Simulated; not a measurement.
A geometry optimisation was started from the structure below. GeI4 (intended: SMILES [I][Ge]([I])([I])[I]), all coordinates scaled by 0.88.

```xyz
5

I     -0.8042     2.0009    -0.6552
Ge    -0.0002     0.0002    -0.0001
I     -1.5681    -1.5842    -0.3297
I      0.5342     0.0847     2.1879
I      1.8382    -0.5015    -1.2029
```
Charge 0, spin multiplicity 1.

The numbers are results of PBE0/def2-TZVP with def2 ECPs, restricted, not measurements.

After 5 energy evaluations the energy has fallen by 2.28 eV and the intended bonds are there. The end point (Td): minimum.

Final geometry:
```xyz
5

I     -0.8941     2.2250    -0.7285
Ge     0.0000     0.0000     0.0000
I     -1.7442    -1.7618    -0.3665
I      0.5938     0.0943     2.4329
I      2.0445    -0.5574    -1.3379
```

Bonds are judged by distance (1.2 times the sum of covalent radii, 1.32 for bridging hydrogen, 1.5 where pieces are held stiffly; atoms across a flat four-ring of two O, N, S or halogen bridges, and doubly bridged s-block atoms, are not joined).
